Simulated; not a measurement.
An input meant for [Nb(NH3)(CO)5]- (C5H3NNbO5⁻) (charge -1, singlet; atoms displaced at random, 0.15 Å in each coordinate).

```yaml
crystal:
  periodic: [false, false, false]
  atoms:
    - {symbol: Nb, position_ang: [0.328621, -0.243381, -0.194070]}
    - {symbol: N, position_ang: [0.046722, 0.042170, 2.108844]}
    - {symbol: H, position_ang: [-0.449794, -0.734203, 2.109190]}
    - {symbol: H, position_ang: [-0.315227, 0.821268, 2.499330]}
    - {symbol: H, position_ang: [0.933666, -0.339720, 2.555973]}
    - {symbol: C, position_ang: [-0.086109, 0.091203, -2.403849]}
    - {symbol: O, position_ang: [-0.099390, -0.114349, -3.544023]}
    - {symbol: C, position_ang: [2.179585, 0.008417, -0.282009]}
    - {symbol: O, position_ang: [3.197251, -0.089123, -0.451446]}
    - {symbol: C, position_ang: [-2.227416, 0.124292, -0.203573]}
    - {symbol: O, position_ang: [-3.294655, 0.077876, -0.435788]}
    - {symbol: C, position_ang: [0.026985, 2.386056, -0.449985]}
    - {symbol: O, position_ang: [0.070159, 3.371333, -0.633726]}
    - {symbol: C, position_ang: [0.092267, -2.124349, -0.456090]}
    - {symbol: O, position_ang: [0.038622, -3.159167, -0.499096]}
basis:
  gaussian: {orbitals: def2-TZVPD}
total_charge: -1
magnetization: {spin_polarized: true, initial_magnetization: 6}
hamiltonian: {xc: {name: LC-wPBE}}
scf: {lower_state_search: off}
output: {forces: true}
```

```sh
$ dft run in.yaml --threads 4 --pin off --events-out ev --progress --plain --max-ram 6963MiB
```

Output, abridged:

```
Functional definition: LC-wPBE
2440 factors; their error is unknown
897 factors; integrals over basis functions are off by at most 3.9e-5 eV
mean field evaluation 1: about -18484.7700 eV, gradient 5.7e1 eV
mean field evaluation 2: about -18478.3805 eV, gradient 7.4e1 eV
mean field evaluation 4: about -18496.4267 eV, gradient 4.3e0 eV
mean field evaluation 8: about -18496.8443 eV, gradient 7.9e-1 eV
mean field evaluation 16: about -18497.1139 eV, gradient 2.6e-1 eV
mean field -18497.11897527 eV, -679.7565845435 hartree, gradient 3.1e-6 eV, S^2 12.020086; 0 other end points of the search recorded, 0 dependent functions left out
reference -18497.11897529 eV, -679.7565845442 hartree; 50, 44 occupied and 439, 445 virtual orbitals, 2440 factors
Total energy: -18497.11897529 eV, -679.7565845442 hartree
Atom 0 at     0.328621    -0.243381    -0.194070 Å, force    -4.649471     3.087909    -0.735185 eV/Å
Atom 1 at     0.046722     0.042170     2.108844 Å, force     6.532843    -0.208858    -1.819750 eV/Å
Atom 2 at    -0.449794    -0.734203     2.109190 Å, force    -4.203225    -4.200325     0.658307 eV/Å
Atom 3 at    -0.315227     0.821268     2.499330 Å, force    -1.605491     2.875955     1.953888 eV/Å
Atom 4 at     0.933666    -0.339720     2.555973 Å, force    -0.944102     1.348025    -0.257519 eV/Å
Atom 5 at    -0.086109     0.091203    -2.403849 Å, force    -0.664123     1.348377     2.427787 eV/Å
Atom 6 at    -0.099390    -0.114349    -3.544023 Å, force     0.464304    -0.978323    -2.252411 eV/Å
Atom 7 at     2.179585     0.008417    -0.282009 Å, force   -13.925009     3.123947     3.207425 eV/Å
Atom 8 at     3.197251    -0.089123    -0.451446 Å, force    20.072376    -2.020261    -3.376252 eV/Å
Atom 9 at    -2.227416     0.124292    -0.203573 Å, force     5.237453     0.458335     1.399248 eV/Å
Atom 10 at    -3.294655     0.077876    -0.435788 Å, force    -5.262155    -0.403082    -1.287677 eV/Å
Atom 11 at     0.026985     2.386056    -0.449985 Å, force    -1.157380   -23.139656     4.706810 eV/Å
Atom 12 at     0.070159     3.371333    -0.633726 Å, force     1.122556    23.310426    -4.546969 eV/Å
Atom 13 at     0.092267    -2.124349    -0.456090 Å, force    -0.440816    14.612730     1.257232 eV/Å
Atom 14 at     0.038622    -3.159167    -0.499096 Å, force    -0.577761   -19.215197    -1.334934 eV/Å
Dipole moment:     0.078425     0.352711    -0.469616 e Å
Checks for a lower state left out: stability, starts, cluster_reference, orbital_swaps, neighbouring_geometries, increment
```

Problem. Something in this input is off. What?

Solution. The spin is set far too high (6 unpaired electrons typed, 0 in the singlet as meant). Self-consistency was reached. The result belongs to that input, not to the species as meant.

Timing: the run behind this (15 atoms in its input) took 39 s of wall time on 4 threads of Arm Neoverse V1. The host was shared with other jobs. The program was a development build.
